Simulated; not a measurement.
Reactions of `F[SiH](F)[O][GeH3]`.

Computed with an electronic-structure code on PBE0-D4/def2-TZVP structures; ΔE is electronic, products minus reactants. CBS: MP2 limit from def2 TZ/QZ plus the TZ coupled-cluster correction, frozen cores. This one scheme is used for every species. DFT in def2-TZVPP. Open shells (•) are unrestricted, without spin–orbit coupling. For Ge, Se outer-core shells are correlated without core-valence functions, which leaves a few kJ/mol of doubt a bond. Scalar relativity is left out up to krypton. One conformer a species, not always the lowest.

```json
{"reaction": "`F[SiH](F)[O][GeH3]` + `[NH2][GeH3]` → `F[SiH](F)[NH][GeH3]` + `[OH][GeH3]`", "CCSD(T)/CBS(def2) (kcal/mol)": "12.9"}
{"reaction": "`F[SiH](F)[O][GeH3]` + `F[SiH2]Cl` → `[Cl][GeH3]` + `F[SiH2]O[SiH](F)F`", "CCSD(T)/CBS(def2) (kcal/mol)": "-12.5"}
{"reaction": "`F[SiH](F)[O][GeH3]` + `O[SiH2]S[SiH2]F` → `F[SiH2]S[SiH](F)F` + `O[SiH2][O][GeH3]`", "CCSD(T)/CBS(def2) (kcal/mol)": "?"}
{"reaction": "`F[SiH](F)[O][GeH3]` + CH₃OH → `CO[SiH](F)[O][GeH3]` + H–F", "CCSD(T)/CBS(def2) (kcal/mol)": "?"}
{"reaction": "`F[SiH](F)[O][GeH3]` + `C[Si](F)(F)F` → `F[SiH](F)[Si](F)(F)F` + `C[O][GeH3]`", "CCSD(T)/CBS(def2) (kcal/mol)": "70.8"}
{"reaction": "`F[SiH](F)[O][GeH3]` + `F[SiH2][SiH](F)S` → `F[SiH](S)[GeH3]` + `F[SiH2]O[SiH](F)F`", "CCSD(T)/CBS(def2) (kcal/mol)": "-27.7"}
{"reaction": "`F[SiH](F)[O][GeH3]` + `OC[NH][AlH2]` → `O[SiH](F)[O][GeH3]` + `FC[NH][AlH2]`", "CCSD(T)/CBS(def2) (kcal/mol)": "8.2"}
{"reaction": "`F[SiH](F)[O][GeH3]` + H₂Se → `F[SiH](F)[SeH]` + `[OH][GeH3]`", "CCSD(T)/CBS(def2) (kcal/mol)": "20.1"}
{"reaction": "`F[SiH](F)[O][GeH3]` → `[O][GeH3]`• + `F[SiH]F`•", "CCSD(T)/CBS(def2) (kcal/mol)": "147.8"}
{"reaction": "`F[SiH](F)[O][GeH3]` + NH₃ → `N[SiH](F)F` + `[OH][GeH3]`", "CCSD(T)/CBS(def2) (kcal/mol)": "?"}
```

(1) Fill in the missing values. (Estimate.)

Largest T1 diagnostic: 0.015, for `[O][GeH3]`•.

## Answers

(1) The calculation gave: `F[SiH](F)[O][GeH3]` + `O[SiH2]S[SiH2]F` → `F[SiH2]S[SiH](F)F` + `O[SiH2][O][GeH3]`: +5.7 kcal/mol; `F[SiH](F)[O][GeH3]` + CH₃OH → `CO[SiH](F)[O][GeH3]` + H–F: +9.2 kcal/mol; `F[SiH](F)[O][GeH3]` + NH₃ → `N[SiH](F)F` + `[OH][GeH3]`: +16.7 kcal/mol.

Wall times of runs on species here (2 to 13 atoms): PBE0-D4/def2-TZVPP single point (27 runs), 0.15 to 6 s each on 2 to 4 threads, plus one NVIDIA H100 GPU for one of the runs; PBE0-D4/def2-TZVP vibrational analysis (25 runs), 1.2 s to 3.6 min each on 2 to 4 threads, plus one NVIDIA H100 GPU for one of the runs. They ran on various AMD EPYC, Arm Neoverse and Intel Xeon processors (where recorded). Some hosts and some GPUs were shared with other jobs. The program was a development build.
